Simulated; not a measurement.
Results of a calculation; reference values are marked as such.
All-electron atom: neutral mendelevium in [Rn] 5f13 7s1 7p1 (not the ground configuration).

Level of theory: scalar-relativistic Kohn-Sham, PBE, spin-polarised, spherical densities, finite nucleus; open shells are filled with parallel spins first (spin-orbit coupling, left out, can overturn this in heavy ions); Fermi nuclear charge, rms radius 5.89 fm (estimated from 0.836 A^(1/3) + 0.57 fm) (a radial shooting solver on a logarithmic mesh with Libxc functionals).

Energy parts (eV):
part                       energy
total                  -968951.40
kinetic                1190491.82
electron-nucleus      -2500053.57
Hartree                 355872.52
exchange-correlation    -15262.16

Orbitals (lengths in bohr, moments of r in powers of bohr; <r^-3> diverges for s and p1/2; r(max) is where P^2 peaks):
[
 {"orbital": "1s up", "occ.": "1", "eigenvalue (eV)": "-146211.4", "<r>": "0.01181", "<r^-3>": "-", "<r^2>": "0.0001988", "r(max)": "0.006776"},
 {"orbital": "1s down", "occ.": "1", "eigenvalue (eV)": "-146211.4", "<r>": "0.01181", "<r^-3>": "-", "<r^2>": "0.0001988", "r(max)": "0.006776"},
 {"orbital": "2s up", "occ.": "1", "eigenvalue (eV)": "-28371.21", "<r>": "0.04950", "<r^-3>": "-", "<r^2>": "0.002931", "r(max)": "0.04154"},
 {"orbital": "2s down", "occ.": "1", "eigenvalue (eV)": "-28371.20", "<r>": "0.04950", "<r^-3>": "-", "<r^2>": "0.002931", "r(max)": "0.04154"},
 {"orbital": "2p up", "occ.": "3", "eigenvalue (eV)": "-22698.79", "<r>": "0.04751", "<r^-3>": "71460", "<r^2>": "0.002774", "r(max)": "0.03660"},
 {"orbital": "2p down", "occ.": "3", "eigenvalue (eV)": "-22698.78", "<r>": "0.04751", "<r^-3>": "71460", "<r^2>": "0.002774", "r(max)": "0.03660"},
 {"orbital": "3s up", "occ.": "1", "eigenvalue (eV)": "-7369.903", "<r>": "0.1281", "<r^-3>": "-", "<r^2>": "0.01883", "r(max)": "0.1184"},
 {"orbital": "3s down", "occ.": "1", "eigenvalue (eV)": "-7369.755", "<r>": "0.1281", "<r^-3>": "-", "<r^2>": "0.01883", "r(max)": "0.1184"},
 {"orbital": "3p up", "occ.": "3", "eigenvalue (eV)": "-5827.909", "<r>": "0.1346", "<r^-3>": "17990", "<r^2>": "0.02105", "r(max)": "0.1237"},
 {"orbital": "3p down", "occ.": "3", "eigenvalue (eV)": "-5827.751", "<r>": "0.1346", "<r^-3>": "17990", "<r^2>": "0.02105", "r(max)": "0.1237"},
 {"orbital": "3d up", "occ.": "5", "eigenvalue (eV)": "-4678.003", "<r>": "0.1231", "<r^-3>": "1817", "<r^2>": "0.01770", "r(max)": "0.1016"},
 {"orbital": "3d down", "occ.": "5", "eigenvalue (eV)": "-4677.877", "<r>": "0.1231", "<r^-3>": "1817", "<r^2>": "0.01770", "r(max)": "0.1016"},
 {"orbital": "4s up", "occ.": "1", "eigenvalue (eV)": "-1974.733", "<r>": "0.2748", "<r^-3>": "-", "<r^2>": "0.08519", "r(max)": "0.2626"},
 {"orbital": "4s down", "occ.": "1", "eigenvalue (eV)": "-1974.636", "<r>": "0.2748", "<r^-3>": "-", "<r^2>": "0.08519", "r(max)": "0.2627"},
 {"orbital": "4p up", "occ.": "3", "eigenvalue (eV)": "-1473.018", "<r>": "0.3003", "<r^-3>": "4968", "<r^2>": "0.1023", "r(max)": "0.2854"},
 {"orbital": "4p down", "occ.": "3", "eigenvalue (eV)": "-1472.936", "<r>": "0.3003", "<r^-3>": "4968", "<r^2>": "0.1023", "r(max)": "0.2855"},
 {"orbital": "4d up", "occ.": "5", "eigenvalue (eV)": "-1034.788", "<r>": "0.3102", "<r^-3>": "465.5", "<r^2>": "0.1105", "r(max)": "0.2879"},
 {"orbital": "4d down", "occ.": "5", "eigenvalue (eV)": "-1034.696", "<r>": "0.3102", "<r^-3>": "465.5", "<r^2>": "0.1105", "r(max)": "0.2879"},
 {"orbital": "4f up", "occ.": "7", "eigenvalue (eV)": "-594.4745", "<r>": "0.2995", "<r^-3>": "107.7", "<r^2>": "0.1040", "r(max)": "0.2458"},
 {"orbital": "4f down", "occ.": "7", "eigenvalue (eV)": "-594.3308", "<r>": "0.2995", "<r^-3>": "107.7", "<r^2>": "0.1040", "r(max)": "0.2458"},
 {"orbital": "5s up", "occ.": "1", "eigenvalue (eV)": "-455.6039", "<r>": "0.5562", "<r^-3>": "-", "<r^2>": "0.3458", "r(max)": "0.5333"},
 {"orbital": "5s down", "occ.": "1", "eigenvalue (eV)": "-455.1752", "<r>": "0.5560", "<r^-3>": "-", "<r^2>": "0.3456", "r(max)": "0.5332"},
 {"orbital": "5p up", "occ.": "3", "eigenvalue (eV)": "-294.3130", "<r>": "0.6322", "<r^-3>": "1292", "<r^2>": "0.4485", "r(max)": "0.5983"},
 {"orbital": "5p down", "occ.": "3", "eigenvalue (eV)": "-293.7725", "<r>": "0.6319", "<r^-3>": "1293", "<r^2>": "0.4482", "r(max)": "0.5981"},
 {"orbital": "5d up", "occ.": "5", "eigenvalue (eV)": "-143.6664", "<r>": "0.7295", "<r^-3>": "101.8", "<r^2>": "0.6043", "r(max)": "0.6661"},
 {"orbital": "5d down", "occ.": "5", "eigenvalue (eV)": "-143.0443", "<r>": "0.7292", "<r^-3>": "102.0", "<r^2>": "0.6040", "r(max)": "0.6658"},
 {"orbital": "6s up", "occ.": "1", "eigenvalue (eV)": "-63.8243", "<r>": "1.229", "<r^-3>": "-", "<r^2>": "1.690", "r(max)": "1.118"},
 {"orbital": "6s down", "occ.": "1", "eigenvalue (eV)": "-63.2507", "<r>": "1.230", "<r^-3>": "-", "<r^2>": "1.692", "r(max)": "1.118"},
 {"orbital": "6p up", "occ.": "3", "eigenvalue (eV)": "-27.3654", "<r>": "1.584", "<r^-3>": "184.8", "<r^2>": "2.841", "r(max)": "1.373"},
 {"orbital": "6p down", "occ.": "3", "eigenvalue (eV)": "-26.8515", "<r>": "1.582", "<r^-3>": "184.7", "<r^2>": "2.831", "r(max)": "1.374"},
 {"orbital": "5f up", "occ.": "7", "eigenvalue (eV)": "-7.5468", "<r>": "1.086", "<r^-3>": "12.22", "<r^2>": "1.478", "r(max)": "0.8041"},
 {"orbital": "5f down", "occ.": "6", "eigenvalue (eV)": "-6.9105", "<r>": "1.085", "<r^-3>": "12.22", "<r^2>": "1.473", "r(max)": "0.8038"},
 {"orbital": "7s up", "occ.": "1", "eigenvalue (eV)": "-5.6055", "<r>": "3.672", "<r^-3>": "-", "<r^2>": "15.30", "r(max)": "3.094"},
 {"orbital": "7s down", "occ.": "0", "eigenvalue (eV)": "-4.5676", "<r>": "3.555", "<r^-3>": "-", "<r^2>": "14.28", "r(max)": "3.051"},
 {"orbital": "7p up", "occ.": "1", "eigenvalue (eV)": "-1.8817", "<r>": "5.610", "<r^-3>": "9.562", "<r^2>": "36.05", "r(max)": "4.653"}
]

The highest occupied level is 7p up at -1.882 eV. The configuration is held as typed, so some empty levels lie below it. The density falls to 0.001 e/bohr^3 at r = 5.19 bohr.

Cost: the calculation behind this needed 0.49 s (wall time) on one thread (processor not recorded).
